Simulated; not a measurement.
Reactions of CH₆Cl₂OSi₂, SMILES `CO[Si]([SiH3])(Cl)Cl`.

Computed with an electronic-structure code on PBE0-D4/def2-TZVP structures; ΔE is electronic, products minus reactants. CCSD(T)/CBS adds triple-zeta CCSD(T) − MP2 to the extrapolated MP2 energy (def2 sets, frozen cores). This one scheme is used for every species. DFT in def2-TZVPP. Elements past krypton have def2 core potentials. For Sn outer-core shells are correlated without core-valence functions, which leaves a few kJ/mol of doubt a bond. Each species was taken in one conformer, which may not be the lowest.

```
                                                                                        reaction  CCSD(T)/CBS(def2) (kJ/mol)
                 `CO[Si]([SiH3])(Cl)Cl` + `NC([SiH3])S` → `CNC([SiH3])S` + `O[Si]([SiH3])(Cl)Cl`                         -23
  `CO[Si]([SiH3])(Cl)Cl` + `O[SiH2]C[SiH](O)F` → `CO[SiH]([SiH3])Cl` + `O[Si@H](Cl)C[Si@@H](O)F`                           2
                                        `CO[Si]([SiH3])(Cl)Cl` + HCl → `CO[Si](Cl)(Cl)Cl` + SiH₄                         -93
`CO[Si]([SiH3])(Cl)Cl` + `[CH3][SnH]([OH])[SH]` → `O[Si]([SiH3])(Cl)Cl` + `C[O][SnH]([CH3])[SH]`                           8
               `CO[Si]([SiH3])(Cl)Cl` + `C=C(O)[SiH3]` → `CO[Si](O)(Cl)Cl` + `C=C([SiH3])[SiH3]`                           ?
        `CO[Si]([SiH3])(Cl)Cl` + `[F][Al]([SH])[SH]` → `CO[Si](S)(Cl)Cl` + `[F][Al]([SiH3])[SH]`                           ?
                         `CO[Si]([SiH3])(Cl)Cl` + `C=C(N)N` → `CO[Si](N)([SiH3])Cl` + `C=C(N)Cl`                          62
                  `CO[Si]([SiH3])(Cl)Cl` + `CB(N)[SiH3]` → `CB(N)[SiH2][SiH3]` + `CO[SiH](Cl)Cl`                          -9
                                `CO[Si]([SiH3])(Cl)Cl` + `NCF` → `CO[SiH](Cl)Cl` + `NC(F)[SiH3]`                           ?
                        `CO[Si]([SiH3])(Cl)Cl` + `N[SiH2]S` → `N[SiH2]S[SiH3]` + `CO[SiH](Cl)Cl`                         -64
```

**Question.** Fill in the missing values. (Best estimate.)

**Answer.** Computed: `CO[Si]([SiH3])(Cl)Cl` + `C=C(O)[SiH3]` → `CO[Si](O)(Cl)Cl` + `C=C([SiH3])[SiH3]`: -185.3 kJ/mol; `CO[Si]([SiH3])(Cl)Cl` + `[F][Al]([SH])[SH]` → `CO[Si](S)(Cl)Cl` + `[F][Al]([SiH3])[SH]`: +46.0 kJ/mol; `CO[Si]([SiH3])(Cl)Cl` + `NCF` → `CO[SiH](Cl)Cl` + `NC(F)[SiH3]`: +26.9 kJ/mol.

Largest T1 diagnostic: 0.013, for `CB(N)[SiH2][SiH3]`.

Wall times of runs on species here (2 to 15 atoms): PBE0-D4/def2-TZVPP single point (28 runs), 0.2 to 19 s each on 2 to 4 threads, plus one NVIDIA H100 GPU for 6 of the runs; PBE0-D4/def2-TZVP relaxation (28 runs), 0.65 s to 2.9 min each on 2 to 4 threads, plus one NVIDIA H100 GPU for 7 of the runs; CCSD(T)/def2-TZVPP single point (28 runs), 0.25 s to 16 min each on 2 to 4 threads, plus one NVIDIA H100 GPU for 7 of the runs; PBE0-D4/def2-TZVP vibrational analysis (16 runs), 1.5 s to 3.9 min each on 2 to 4 threads. They ran on various AMD EPYC, Arm Neoverse and Intel Xeon processors (where recorded). Some hosts and some GPUs were shared with other jobs. The program was a development build.
